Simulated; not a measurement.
Reaction (ligand exchange at the Al–C bond): `N=[CH][AlH][F]` + `CC(C)N` → `CC(C)[NH][AlH][F]` + `C=N`

Gas-phase electronic energies from the program, PBE0-D4/def2-TZVP geometries. CCSD(T)/CBS adds triple-zeta CCSD(T) − MP2 to the extrapolated MP2 energy (def2 sets, frozen cores). This one scheme is used for every species. Functionals use def2-TZVPP. Each species was taken in one conformer, which may not be the lowest.

```json
{"level": "PBE-D4", "ΔE (kJ/mol)": "-99.6", "difference from CCSD(T)/CBS": "7.6"}
{"level": "r2SCAN-D4", "ΔE (kJ/mol)": "-107.0", "difference from CCSD(T)/CBS": "0.2"}
{"level": "PBE0-D4", "ΔE (kJ/mol)": "-102.9", "difference from CCSD(T)/CBS": "4.3"}
{"level": "ωB97X-V", "ΔE (kJ/mol)": "-105.3", "difference from CCSD(T)/CBS": "1.9"}
{"level": "PBE", "ΔE (kJ/mol)": "-97.3", "difference from CCSD(T)/CBS": "9.9"}
{"level": "PBE0", "ΔE (kJ/mol)": "-100.7", "difference from CCSD(T)/CBS": "6.5"}
{"level": "HF/def2-TZVPP", "ΔE (kJ/mol)": "-110.5", "difference from CCSD(T)/CBS": "-3.3"}
{"level": "SCS-MP2/def2-TZVPP", "ΔE (kJ/mol)": "-111.6", "difference from CCSD(T)/CBS": "-4.4"}
{"level": "SCS-MP2/def2-QZVPP", "ΔE (kJ/mol)": "-111.0", "difference from CCSD(T)/CBS": "-3.8"}
{"level": "HF/CBS(def2)", "ΔE (kJ/mol)": "-110.9", "difference from CCSD(T)/CBS": "-3.7"}
{"level": "CCSD(T)/CBS", "ΔE (kJ/mol)": "-107.2", "difference from CCSD(T)/CBS": "0"}
```

Largest T1 diagnostic among the species: 0.013.

The D4 term adds −3.4 kJ/mol with B3LYP and −2.2 kJ/mol with PBE0; it sums over pairs of atoms, weighted by their polarisabilities, and B3LYP, whose exchange is more repulsive, gets the larger term. From PBE to PBE0 (25 % exact exchange), in def2-TZVPP and without D4, ΔE moves by −3.4 kJ/mol.

B3LYP here is the variant with VWN-RPA as its local correlation; programs differ in this.

CCSD(T)/CBS has its own doubt, a few kJ/mol and more with outer-core shells, so smaller differences from it don't rank the levels.

Wall times of runs on species here (5 to 15 atoms): PBE-D4/def2-TZVPP single point (4 runs), 1.2 to 15 s each on 2 to 4 threads, plus one NVIDIA H100 GPU for one of the runs; PBE0-D4/def2-TZVP vibrational analysis (3 runs), 11 s to 2.8 min each on 2 to 4 threads. They ran on various AMD EPYC, Arm Neoverse and Intel Xeon processors (where recorded). Some hosts and some GPUs were shared, and the program was a development build.
